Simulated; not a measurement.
The numbers below are computed, except where a source is named.
The neptunium ion Np3+, 90 electrons, occupied as [Rn] 5f3.5 6f0.5 (fractional occupations, a model configuration). Level of theory: Dirac Kohn-Sham, RPBE, spin-unpolarised, spherical densities, point nucleus; open shells fill j = l - 1/2 first (a radial shooting solver on a logarithmic mesh with Libxc functionals).

Normalised radial functions P(r) = r R(r) (large component), r in bohr:

r           6s1/2    5f5/2
0.001041   0.0719   0.0000
0.001434   0.0867   0.0000
0.001991   0.1029   0.0000
0.002764   0.1186   0.0000
0.003836   0.1306   0.0000
0.005283   0.1339   0.0000
0.007334   0.1214   0.0001
0.01018    0.0845   0.0002
0.01413    0.0169   0.0005
0.01946   -0.0742   0.0016
0.02702   -0.1661   0.0046
0.03751   -0.1991   0.0131
0.05207   -0.1072   0.0346
0.0717     0.1006   0.0817
0.09954    0.2757   0.1735
0.1382     0.1615   0.3106
0.1918    -0.2264   0.4404
0.2642    -0.3765   0.4414
0.3667     0.0791   0.1940
0.5091     0.5617  -0.2760
0.7067     0.2005  -0.7400
0.981     -0.6755  -0.9345
1.351     -1.0181  -0.8217
1.875     -0.6695  -0.5419
2.603     -0.2220  -0.2619
3.614     -0.0350  -0.0881
4.977     -0.0023  -0.0182
6.909     0.0000  -0.0017
9.591     0.0000  -0.0001
13.31     0.0000  0.0000

6s1/2: eigenvalue -76.158 eV, 5 radial nodes at r = 0.0151, 0.0622, 0.160, 0.352, 0.763 bohr, <r> = 1.42 bohr, 90 % of the charge inside 2.02 bohr. 5f5/2: eigenvalue -31.110 eV, 1 radial node at r = 0.425 bohr, <r> = 1.30 bohr, 90 % of the charge inside 2.06 bohr.

The run behind this took 0.23 s of wall time on one thread (processor not recorded).
